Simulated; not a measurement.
Question: Coherent X-ray form factor from a spherical all-electron density. Calculated with a radial shooting solver on a logarithmic mesh with Libxc functionals: Dirac Kohn-Sham, PBE, spin-unpolarised, spherical densities, point nucleus.

sin(theta)/lambda (1/angstrom)  f0 (electrons)
0.05                                    89.149
0.1                                     86.749
0.15                                    83.193
0.2                                     78.985
0.25                                    74.581
0.3                                     70.312
0.4                                     62.759
0.5                                     56.566
0.6                                     51.369
0.8                                     42.934
1                                       36.450
1.25                                    30.213
1.5                                     25.263
2                                       18.346

The species is in the configuration that NIST lists as its ground one. Which atom or ion scatters so?

Answer: The plutonium ion Pu4+, [Rn] 5f4. Extrapolating in s^2 from the first two rows gives f0(0) = 89.9, near the electron count 90; among species with that count, the fall with angle is slower the higher Z, and the table is that of Z = 94; from so few rows the species is fixed only to a neighbour or two.

Time and hardware: the calculation behind this took 0.28 s on one thread (processor not recorded).
